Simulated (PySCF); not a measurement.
C₂H₆Al₂F₄O₂, neutral, multiplicity 1. Atoms are numbered in the order given.

```xyz
16

Al     0.0000     0.0000     1.3774
Al     0.0000     0.0000    -1.3774
O     -0.4560     1.1171     0.0000
C     -0.4719     2.5530     0.0000
H      0.0511     2.9205     0.8948
H     -1.5120     2.9093     0.0000
H      0.0511     2.9205    -0.8948
F      1.2430     0.6884     2.2389
F     -1.2430    -0.6884     2.2389
O      0.4560    -1.1171     0.0000
C      0.4719    -2.5530     0.0000
H     -0.0511    -2.9205    -0.8948
H     -0.0511    -2.9205     0.8948
H      1.5120    -2.9093     0.0000
F      1.2430     0.6884    -2.2389
F     -1.2430    -0.6884    -2.2389
```
Charge 0, spin multiplicity 1.

Coordinates come from a r2SCAN-D4/def2-SVP optimisation. The isomer is the one that the SMILES or the coordinates give; other isomers of the formula were not compared. The values are those of a single conformer.

Method: PySCF with B3LYP/def2-SVP.

Symmetry labels are those of the subgroup C2h that the program uses (full group C2h).

Computed valence orbital energies around the gap with their symmetry:
```
orbital  symmetry  energy (eV)
-------  --------  -----------
HOMO−7         Au       -10.71
HOMO−6         Ag       -10.71
HOMO−5         Bu       -10.64
HOMO−4         Au       -10.50
HOMO−3         Bg       -10.48
HOMO−2         Bg       -10.34
HOMO−1         Bu        -9.71
HOMO           Ag        -9.51
LUMO           Ag        -0.55
LUMO+1         Bu         0.77
LUMO+2         Au         0.89
LUMO+3         Ag         1.57
```
